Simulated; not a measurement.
trans-Co(H2O)2(malonaldehydate)2 (C₆H₁₀CoO₆), relaxed as a quartet with UKS PBE-D4/def2-SVP, starting from the GFN2-xTB geometry. Force threshold 0.03 eV/Å.

Another isomer (quartet) lies 0.14 eV lower at PBE0-D4/def2-TZVP; other spin states weren't run for this one.

Start:

Cartesian coordinates in Å:
```
C 1.270 -1.699 -1.953
C 0.324 -1.432 -2.941
C -0.584 -0.384 -2.797
C -1.275 1.696 1.951
C -0.338 1.422 2.947
C 0.578 0.382 2.802
Co 0.010 0.004 -0.004
O 1.390 1.870 -0.176
O -1.372 -1.861 0.170
O 1.482 -1.008 -0.922
O -0.597 0.463 -1.866
O -1.469 1.020 0.909
O 0.611 -0.454 1.862
H 1.002 2.275 -0.960
H 2.205 1.435 -0.451
H -2.191 -1.428 0.437
H -0.990 -2.265 0.956
H 1.896 -2.595 -2.084
H 0.247 -2.087 -3.792
H -1.362 -0.283 -3.567
H -1.908 2.586 2.090
H -0.276 2.066 3.808
H 1.348 0.278 3.581
```

```
step  energy (eV)  largest force component (eV/Å)  SCF passes
   1  -56251.2309                           1.119          39
   2  -56251.5680                           0.246          43
   3  -56251.5968                           0.428          42
   4  -56251.6197                           0.267          38
   5  -56251.6279                           0.226          36
   6  -56251.6367                           0.071          36
   7  -56251.6372                           0.021          31
```

Force components are those of the run's own axes.

End:

```xyz
23

C     1.324   -1.702   -1.987
C     0.378   -1.384   -2.984
C    -0.583   -0.360   -2.851
C    -1.324    1.701    1.986
C    -0.380    1.381    2.985
C     0.581    0.357    2.852
Co    0.002    0.001   -0.001
O     1.364    1.680   -0.416
O    -1.361   -1.678    0.416
O     1.431   -1.170   -0.834
O    -0.776    0.383   -1.834
O    -1.428    1.172    0.832
O     0.777   -0.383    1.833
H     0.926    1.951   -1.250
H     2.112    1.127   -0.722
H    -2.108   -1.122    0.719
H    -0.924   -1.946    1.250
H     2.077   -2.492   -2.238
H     0.424   -1.932   -3.936
H    -1.234   -0.160   -3.739
H    -2.077    2.491    2.238
H    -0.429    1.927    3.939
H     1.230    0.156    3.742
```

By distances, no bond broke or formed. The bond that changes most is Co7–O8, from 2.33 to 2.20 Å (atoms count from 1).

No frequencies were taken in this run, so the end may be a saddle point.

Run time 43 s (2 threads of AMD EPYC 7R13 on a shared host and a share (18 GiB) of an NVIDIA H100 80GB HBM3), peak host memory 0.94 GiB.
